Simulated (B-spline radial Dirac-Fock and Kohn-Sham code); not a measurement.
# Photoemission from Cf at Al Kα (taken as 1486.9 eV), detector at θ = 60°, φ = 180°

System: atomic californium, 1s2 2s2 2p6 3s2 3p6 3d10 4s2 4p6 4d10 4f14 5s2 5p6 5d10 5f10 6s2 6p6 7s2. Method: Dirac-Hartree-Slater photoionisation with a Latter tail; cross sections with all multipoles, angular parameters from the dipole term and its interference with E2. Computed with an atomic code on a B-spline grid. Thresholds are tabulated edges, those marked * orbital energies of the model. For linearly polarised light dσ/dΩ = σ/(4π) [1 + β P₂(cos θ) + (δ + γ cos²θ) sin θ cos φ], with θ from the polarisation vector and φ the angle between the beam and the projection of the electron momentum on the plane normal to the polarisation. The dipole factor is 1 + βP₂ and the non-dipole term is the rest of the bracket. Open shells are filled statistically over j.

Input file task.json (cfg lists n, l and occupation; rrms is the nuclear radius in fm):

```json
{"items": [{
  "Z": 98,
  "q": 0,
  "cfg": [[1, 0, 2], [2, 0, 2], [2, 1, 6], [3, 0, 2], [3, 1, 6], [3, 2, 10], [4, 0, 2], [4, 1, 6], [4, 2, 10], [4, 3, 14], [5, 0, 2], [5, 1, 6], [5, 2, 10], [5, 3, 10], [6, 0, 2], [6, 1, 6], [7, 0, 2]],
  "A": 251,
  "rrms": 5.8435,
  "do": "xps",
  "hv": [113.0, 192.0, 200, 216.0, 223.0, 250.0, 270.0, 300, 486.0, 870.0, 963.0, 1150.0, 1253.6, 1486.9, 1850.0, 2510.0, 2800.0, 3440.0, 4000, 5414.7, 5960.0, 6000, 6390.0, 7050.0, 7530.0, 7670.0, 9251.7, 10500.0, 11400.0, 12900.0],
  "edges": {"K": 134939.0, "L1": 26010.0, "L2": 25108.0, "L3": 19907.0, "M1": 6761.0, "M2": 6345.0, "M3": 5116.0, "M4": 4484.0, "M5": 4247.0, "N1": 1813.0, "N2": 1620.0, "N3": 1292.0, "N4": 991.0, "N5": 930.0, "N6": 538.0, "N7": 520.0, "O1": 416.0, "O2": 341.0, "O3": 245.0, "O4": 137.0, "O5": 122.0}
}]}
```

Run with: `python xray2_run.py task.json out`

| subshell | threshold (eV) | σ (kb) | β | γ | δ | dipole factor | non-dipole term | dσ/dΩ (kb/sr) |
| --- | --- | --- | --- | --- | --- | --- | --- | --- |
| 4p3/2 | 1292.0 | 118 | 0.13 | -0.03 | 0.186 | 0.984 | -0.154 | 7.83 |
| 4d3/2 | 991.0 | 167 | 0.22 | 0.15 | 0.146 | 0.972 | -0.159 | 10.8 |
| 4d5/2 | 930.0 | 261 | 0.66 | 0.25 | 0.093 | 0.918 | -0.134 | 16.3 |
| 4f5/2 | 538.0 | 409 | 0.82 | -0.03 | 0.036 | 0.898 | -0.024 | 28.5 |
| 4f7/2 | 520.0 | 521 | 0.85 | -0.03 | 0.039 | 0.893 | -0.027 | 35.9 |
| 5s | 416.0 | 10.9 | 1.40 | 0.74 | 0.004 | 0.826 | -0.164 | 0.577 |
| 5p1/2 | 341.0 | 9.09 | 1.12 | 0.74 | 0.002 | 0.860 | -0.162 | 0.505 |
| 5p3/2 | 245.0 | 36.7 | 1.15 | 0.37 | 0.009 | 0.857 | -0.087 | 2.25 |
| 5d3/2 | 137.0 | 40.3 | 0.93 | 0.13 | 0.002 | 0.884 | -0.031 | 2.73 |
| 5d5/2 | 122.0 | 59.7 | 1.23 | 0.09 | 0.002 | 0.846 | -0.020 | 3.92 |
| 5f5/2 | 10.08* | 26.5 | 1.05 | 0.03 | 0.038 | 0.869 | -0.040 | 1.75 |
| 5f7/2 | 8.26* | 32.8 | 1.07 | 0.04 | 0.040 | 0.867 | -0.043 | 2.15 |
| 6s | 60.34* | 2.49 | 1.47 | 0.68 | 0.002 | 0.817 | -0.148 | 0.133 |
| 6p1/2 | 38.23* | 1.78 | 1.27 | 0.69 | -0.012 | 0.841 | -0.139 | 0.0992 |
| 6p3/2 | 24.49* | 5.69 | 1.23 | 0.34 | 0.000 | 0.846 | -0.073 | 0.351 |
| 7s | 5.49* | 0.197 | 1.48 | 0.67 | 0.001 | 0.816 | -0.146 | 0.0105 |
